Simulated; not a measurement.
Bh VI, configuration [Rn] 5f14 7s2 (not the ground configuration). Method: scalar-relativistic Kohn-Sham, PBE, spin-polarised, spherical densities, finite nucleus; Fermi nuclear charge, rms radius 5.97 fm (estimated from 0.836 A^(1/3) + 0.57 fm); computed with a radial shooting solver on a logarithmic mesh with Libxc functionals. Some entries of the table are withheld. Estimate them.

orbital,occ.,eigenvalue (Ry),<r^2> (bohr^2),<r> (bohr)
1s,2,-12489.34,0.0001649,(1)
2s,2,-2490.067,0.002412,0.04483
2p,6,-1931.035,0.002397,0.04412
3s,2,-661.6255,0.01559,0.1165
3p,6,-511.3410,0.01808,0.1247
3d,10,-410.8842,(2),0.1146
4s,2,-186.8515,0.06995,0.2489
4p,6,-138.1106,0.08629,(3)
4d,10,-99.83115,0.09305,0.2846
4f,14,-62.93137,0.08545,0.2720
5s,2,-49.20330,0.2757,0.4966
5p,6,-33.23011,0.3640,0.5696
5d,10,-19.63932,0.4771,0.6488
6s,2,-11.64240,1.210,1.043
6p,6,-7.56411,1.841,1.285
5f,14,-7.16541,0.7889,(4)
6d,0,-4.24920,3.297,1.713
7s,2,-3.96472,5.521,2.235
7p,0,-2.93509,8.373,2.751

Answer. 
(1) 1s <r> (bohr): 0.01069
(2) 3d <r^2> (bohr^2): 0.01533
(3) 4p <r> (bohr): 0.2757
(4) 5f <r> (bohr): 0.8204

The calculation behind this needed 0.43 s (wall time) on one thread of Intel Xeon Platinum 8488C. The host was shared, so the time is rough.
